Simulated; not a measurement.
All-electron atom: U II in [Rn] 5f3 7s2.

Calculated with a radial shooting solver on a logarithmic mesh with Libxc functionals: Dirac Kohn-Sham, PBE, spin-unpolarised, spherical densities, finite nucleus; open shells fill j = l - 1/2 first; Fermi nuclear charge, rms radius 5.8571 fm.

Energy parts (eV):
total: -763679.69
kinetic: 933786.00
electron-nucleus: -1968772.00
Hartree: 284318.29
exchange-correlation: -13011.99

Orbitals (lengths in bohr, moments of r in powers of bohr; <r^-3> diverges for s and p1/2; r(90%) holds 90 % of the orbital's charge):
orbital  occ.  eigenvalue (eV)      <r^2>  <r^-3>       <r^4>  r(90%)  small-component weight
1s1/2       2        -115652.4  0.0002621       -   1.964e-07  0.0253                1.27e-01
2s1/2       2        -21606.99   0.003861       -  0.00002664  0.0895                3.00e-02
2p1/2       2        -20857.83   0.002657       -  0.00001520  0.0775                3.02e-02
2p3/2       4        -17031.16   0.003822   35330  0.00002871  0.0910                2.55e-02
3s1/2       2        -5459.471    0.02497       -   0.0009473   0.217                1.03e-02
3p1/2       2        -5113.718    0.02241       -   0.0008021   0.209                1.03e-02
3p3/2       4        -4232.100    0.02853    8763    0.001275   0.235                8.89e-03
3d3/2       4        -3676.065    0.02141    1559   0.0008071   0.210                8.79e-03
3d5/2       6        -3497.122    0.02304    1200   0.0009216   0.217                8.44e-03
4s1/2       2        -1396.024     0.1158       -     0.01924   0.459                3.73e-03
4p1/2       2        -1239.243     0.1155       -     0.01957   0.462                3.64e-03
4p3/2       4        -1009.428     0.1430    2310     0.02984   0.513                3.11e-03
4d3/2       4        -757.4609     0.1425   385.4     0.03136   0.521                2.90e-03
4d5/2       6        -715.1756     0.1513   288.7     0.03525   0.536                2.77e-03
4f5/2       6        -384.1305     0.1453   71.15     0.03777   0.546                2.43e-03
4f7/2       8        -373.1165     0.1496   66.59     0.03998   0.554                2.38e-03
5s1/2       2        -315.2746     0.4993       -      0.3497   0.943                1.20e-03
5p1/2       2        -254.3091     0.5427       -      0.4207   0.990                1.10e-03
5p3/2       4        -200.0366     0.6728   543.4      0.6476    1.10                9.23e-04
5d3/2       4        -110.3677     0.8571   74.66       1.112    1.26                7.30e-04
5d5/2       6        -102.3235     0.9138   55.13       1.266    1.31                6.91e-04
6s1/2       2         -54.7655      2.427       -       8.440    2.09                2.91e-04
6p1/2       2         -37.1309      3.043       -       13.71    2.37                2.32e-04
6p3/2       4         -28.1957      3.966   85.94       23.51    2.71                1.79e-04
5f5/2       3         -10.8363      2.602   5.777       15.36    2.36                2.98e-04
5f7/2       0          -9.9953      2.779   5.237       17.88    2.44                2.83e-04
7s1/2       2          -9.8830      15.32       -       341.9    5.30                4.63e-05

The highest occupied level is 7s1/2 at -9.883 eV. The configuration is held as typed, so some empty levels lie below it. The electron density at the nucleus is 6.135e+06 e/bohr^3. The density falls to 0.001 e/bohr^3 at r = 4.98 bohr. For comparison, the ionisation energy in NIST's Atomic Spectra Database is 11.6 eV (measured). In exact Kohn-Sham theory the highest level is minus the ionisation energy, but local and semilocal functionals leave it too shallow, through self-interaction and a potential that decays too fast; potentials with the right tail come closer.

Beside tabulated values, note that spin-unpolarised runs miss the spin-polarisation part of the exchange energy of open shells.

The run behind this took 0.28 s on one thread (processor not recorded).
